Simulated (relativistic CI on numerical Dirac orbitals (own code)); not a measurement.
# Electric-dipole lines of Lv LXXXV

Method of calculation: Dirac-Coulomb-Breit CI, separate exchange-only KLI orbitals for each configuration, model QED, unscaled Slater integrals (own radial code, finite nucleus).

CI space (outside the closed core [Ar] 3d10): 4s2.4p2, 4s2.4p.4d, 4s.4p3, 4s2.4d2, 4s2.4p.4f, 4p4, 4s.4p2.4d, 4s2.4f2, 4s.4p2.4f, 4s2.4d.4f, 4p2.4d2, 4s.4p.4d2, 4p2.4f2, 4p3.4d, 4s.4p.4d.4f, 4p3.4f, 4s2.4d.5s, 4s2.4p.5s, 4s.4p.4f2, 4s2.4f.5s, 4s2.4p.5p, 4p2.4d.4f, 4s.4p.4d.5s, 4p3.5s, 4s2.4p.5d, 4s.4p2.5s, 4s.4p.4f.5s, 4s2.4p.5f, 4s2.4p.5g, 4s2.5s2, 4s.4p2.5p, 4p2.4d.5s, 4s2.4p.6s, 4p2.4f.5s, 4s.4p2.5d, 4s2.4p.6p. Levels of other configurations are missing.

| λ vac (Å) | Lower | Upper | A (s⁻¹) | log gf | S velocity/length |
| --- | --- | --- | --- | --- | --- |
| 8.0606 | 4s2.4p.4d 3F°_2 [6] | 4s2.4d2 3F_2 [54] | 6.13e+13 | 0.47 | 1.01 |
| 8.1250 | 4s.4p2.4d 3D_2 [11] | 4s.4p.4d2 3D°_2 [88] | 1.02e+14 | 0.70 | 0.99 |
| 8.1273 | 4s2.4p2 3P_0 [1] | 4s2.4p.4d 3D°_1 [7] | 9.23e+13 | 0.44 | 1.00 |
| 8.1504 | 4s.4p3 1P°_1 [5] | 4s.4p2.4d 3F_2 [52] | 5.21e+13 | 0.41 | 1.01 |
| 8.1570 | 4s.4p3 3P°_2 [4] | 4s.4p2.4d 3F_3 [49] | 3.69e+13 | 0.41 | 1.01 |
| 8.1606 | 4s.4p3 1P°_1 [5] | 4s.4p2.4d 3D_1 [51] | 8.84e+13 | 0.42 | 1.00 |
| 8.1629 | 4s.4p3 3P°_2 [4] | 4s.4p2.4d 3D_2 [47] | 7.09e+13 | 0.55 | 1.00 |
| 8.1751 | 4s.4p2.4f 3F°_4 [20] | 4s.4p.4d.4f 3G_5 [230] | 7.41e+13 | 0.91 | 1.02 |
| 8.1756 | 4s2.4p.4f 3G_4 [17] | 4s2.4d.4f 3H°_5 [164] | 6.08e+13 | 0.83 | 1.02 |
| 8.1765 | 4s.4p2.4f 3F°_3 [21] | 4s.4p.4d.4f 3H_4 [233] | 6.46e+13 | 0.77 | 1.02 |
| 8.1868 | 4s2.4p2 1D_2 [3] | 4s2.4p.4d 3F°_3 [31] | 5.27e+13 | 0.57 | 1.00 |
| 8.1989 | 4s2.4p2 1D_2 [3] | 4s2.4p.4d 3D°_2 [30] | 4.94e+13 | 0.40 | 1.00 |
| 8.2042 | 4s.4p2.4f 3F°_4 [20] | 4s.4p.4d.4f 3F_4 [228] | 6.85e+13 | 0.79 | 0.99 |
| 8.2100 | 4s.4p2.4f 3F°_3 [19] | 4s.4p.4d.4f 3G_4 [205] | 7.77e+13 | 0.85 | 1.01 |
| 8.2210 | 4s2.4p.4f 3G_3 [14] | 4s2.4d.4f 3H°_4 [155] | 6.67e+13 | 0.78 | 1.02 |
| 8.2616 | 4s2.4p.4d 3F°_3 [10] | 4s2.4d2 1G_4 [79] | 3.80e+13 | 0.54 | 1.02 |
| 8.2667 | 4s2.4p.4d 3D°_1 [7] | 4s2.4d2 3F_2 [54] | 7.57e+13 | 0.59 | 1.02 |
| 8.7128 | 4s2.4p2 1D_2 [3] | 4s.4p3 1D°_2 [28] | 5.19e+13 | 0.47 | 0.99 |
| 8.7436 | 4s2.4p.4d 3D°_1 [7] | 4s.4p2.4d 3F_2 [52] | 5.26e+13 | 0.48 | 0.99 |
| 8.7981 | 4s2.4p.4d 3P°_2 [8] | 4s.4p2.4d 3D_3 [64] | 4.49e+13 | 0.56 | 0.99 |

Terms are leading LS components. Brackets give the number of a level in order of energy, since labels repeat. The list gives strong lines, with weight on those to low levels, among the lowest 400 of 1701 levels, so that lines to higher ones, which can be the strongest, are missing. Levels whose partners in the same complex of configurations lie outside the list can be far off, and so can their lines. Rates are taken at the computed energies, electric ones in the length gauge. A velocity-to-length ratio far from 1 marks an uncertain rate.

At this charge energies of transitions that change n are usually good to better than 1 %, and those within a shell (Δn = 0) to a few per cent.

(1) From the table, what is the radiative lifetime of 4s2.4d2 3F_2?

Answers

(1) The listed rates from this level add up to about 1.37e+14 s⁻¹, 100 % of its decay; with all channels τ = 7.29e-15 s.

LS names give the leading component of a level, which can be under half, so a name can repeat, a term be missing and a line seem to break the LS rules.

The calculation behind this took 3.5 s (wall time) on one thread (processor not recorded).
